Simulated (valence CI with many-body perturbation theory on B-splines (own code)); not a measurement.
## Sensitivity of CI+MBPT for Ru XXXI

Calculated by configuration interaction combined with many-body perturbation theory (CI+MBPT): four valence electrons over a frozen Dirac-Fock core [Ne], a basis of 6 s, 6 p, 5 d, 3 f, 1 g functions for each j, with the one-electron correlation potential Σ1, the two-electron term Σ2, the three-electron term Σ3, Breit, model QED; selected CI, second order for the rest, scaled by the run's own slope (own B-spline code, finite nucleus).

The last digits are not significant, and no measured levels were compared; by estimate large intervals hold to a few tenths of a per cent, small ones and those within an open d or f shell to about a per cent.

The reference run has the lowest level (3s^2 3p1/2^2) J=0 and an ionisation energy of 1741.33 eV. Its largest variational space holds 10000 state functions.

Levels are named by their leading jj configuration (3d3/2^4 stands for four electrons in 3d with j = 3/2), which in mixed levels can hold well under half, so a name can repeat and another be missing. Letters in brackets count levels of one name in rising energy.

Changed runs:
A. size limit of the variational space 10000 → 3000
B. Breit term on → off; QED terms on → off; cutoff of virtual states (hartree) 3872 → 64000
C. three-electron term on → off
D. correlating orbitals by l 3 3 3 2 1 → 2 2 1 1 0; natural orbitals for correlation on → off (bad on purpose)

Excitation energies of the reference run in cm⁻¹, and shifts in cm⁻¹:

| Level | Reference | A | B | C | D |
| --- | --- | --- | --- | --- | --- |
| (3s^2 3p1/2 3p3/2) J=1 | 207432 | -0.1 | +3594 | -100 | -438 |
| (3s^2 3p1/2 3p3/2) J=2 | 245723 | -1.1 | +4328 | -14 | +180 |
| (3s^2 3p3/2^2) J=2 | 481566 | -1.9 | +7610 | -33 | +34 |
| (3s^2 3p3/2^2) J=0 | 570109 | +0.1 | +6933 | +216 | +914 |
| (3s 3p1/2^2 3p3/2) J=2 | 791017 | -2.3 | +5603 | -469 | -1444 |
| (3s 3p1/2^2 3p3/2) J=1 | 918140 | -2.0 | +5266 | -334 | -38 |
| (3s 3p1/2 3p3/2^2) J=2 [a] | 994057 | -3.7 | +7986 | -485 | -1086 |
| (3s 3p1/2 3p3/2^2) J=3 | 1054610 | -6.0 | +9541 | -455 | -650 |
| (3s^2 3p1/2 3d3/2) J=2 | 1091810 | -3.7 | +7494 | -114 | -24 |
| (3s 3p1/2 3p3/2^2) J=0 | 1138820 | +0.3 | +7853 | -238 | +125 |
| (3s 3p1/2 3p3/2^2) J=1 [a] | 1161220 | -2.9 | +8548 | -252 | +40 |
| (3s 3p1/2 3p3/2^2) J=2 [b] | 1199870 | -6.0 | +8874 | 0 | +461 |
| Ionisation energy (eV) | 1741.33 | -3e-05 | +1.36 | +0.17 | -0.27 |

Cost: 5 timed runs behind this took 9.2 to 15 s of wall time each (median 11 s), on one thread of Arm Neoverse V2. The hosts were shared with other jobs.
